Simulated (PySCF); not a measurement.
B(Me)(OH)(SiH3), SMILES CB(O)[SiH3] (CH7BOSi) (B3LYP/def2-SVP optimised geometry):

```
11

B     -0.354    -0.303     0.000
C     -1.187     1.040     0.000
H     -0.903     1.671     0.861
H     -2.282     0.895     0.028
H     -0.946     1.637    -0.898
O     -0.949    -1.523     0.005
H     -1.918    -1.477     0.012
Si     1.694    -0.303     0.000
H      2.282    -1.671    -0.131
H      2.217     0.299     1.269
H      2.231     0.538    -1.119
```

Level of theory: PySCF 2.14.0 with B3LYP/def2-TZVP.

Question: What are the frontier orbital energies and the dipole moment?

Answer: HOMO-2 -9.13 eV, HOMO-1 -9.09 eV, HOMO -7.54 eV, LUMO -0.82 eV, LUMO+1 0.20 eV; dipole moment 2.51 D.

On the same geometry PBE/def2-TZVP (PySCF) gives HOMO-2 -8.00 eV, HOMO-1 -7.95 eV, HOMO -6.49 eV, LUMO -1.59 eV, LUMO+1 -0.27 eV; dipole moment 2.52 D.

Meta-Löwdin charges at B3LYP/def2-TZVP: B1 0.18, C2 -0.46, H3 0.13, H4 0.10, H5 0.13, O6 -0.47, H7 0.34, Si8 0.32, H9 -0.09, H10 -0.09, H11 -0.09.
